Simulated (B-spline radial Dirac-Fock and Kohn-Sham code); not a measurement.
# Dipole and non-dipole photoemission parameters of No 6s

System: neutral nobelium, configuration 1s2 2s2 2p6 3s2 3p6 3d10 4s2 4p6 4d10 4f14 5s2 5p6 5d10 5f14 6s2 6p6 7s2; threshold 68.39 eV (orbital energy of the model). Calculated with a B-spline atomic structure program, using Dirac-Hartree-Slater photoionisation with a Latter tail; cross sections with all multipoles, angular parameters from the dipole term and its interference with E2.

```tsv
hν (eV)	σ (kb)	β	γ
84.5	281	-0.074	0.255
100	169	-0.407	0.179
115	117	-0.622	0.097
172	49.7	-0.744	-0.067
190	42.1	-0.663	-0.075
200	38.9	-0.611	-0.073
219	33.9	-0.508	-0.063
242	29.4	-0.382	-0.042
310	21.2	-0.047	0.042
420	14.4	0.341	0.186
422	14.3	0.347	0.189
448	13.3	0.413	0.219
469	12.5	0.461	0.242
872	5.56	0.983	0.541
1486.9	2.61	1.264	0.717
1770	2.01	1.332	0.748
2984.4	?	?	?
3030	0.865	1.489	0.726
3600	0.656	1.528	0.681
5550	0.321	1.612	0.495
6560	0.241	1.637	0.394
7770	0.180	1.661	0.282
8010	0.170	1.664	0.261
8047.8	0.169	1.665	0.258
8700	0.147	1.675	0.205
9251.7	0.132	1.682	0.163
11400	0.0909	1.705	0.024
12000	0.0828	1.710	-0.008
```

Question: Give the values at Ag Lα (2984.4 eV).

Answer: σ = 0.886 kb, β = 1.485, γ = 0.729.
